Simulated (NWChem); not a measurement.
System: C₄H₄N₂; SMILES C(C#N)=C=CN

NWChem input:

```
start job
memory heap 200 mb stack 900 mb global 1100 mb
geometry units angstroms noautoz
  N      0.685554    -2.914815     0.094847
  C      0.019437    -1.971712    -0.050462
  C     -0.814888    -0.818499    -0.242834
  C     -0.442078     0.394101     0.111990
  C     -0.104551     1.610314     0.475897
  N      0.475868     2.601720    -0.322266
  H     -1.784438    -1.010527    -0.707208
  H     -0.350723     1.937649     1.485897
  H      0.904295     2.255099    -1.173372
  H      1.108975     3.210461     0.183783
end
basis spherical
  * library def2-svp
end
dft
  xc pbe0
  iterations 150
  mulliken
end
task dft energy
```

Structure relaxed at the B3LYP/6-31G* (spherical d) level.

Task: Give the results of this calculation. (PBE0/def2-SVP.) Quantities: energy (Ha); highest occupied level (eV); orbital gap (eV); dipole (D).

Result: 
```json
{
 "energy (Ha)": "-263.74",
 "highest occupied level (eV)": "-6.78",
 "orbital gap (eV)": "5.49",
 "dipole (D)": "4.75"
}
```
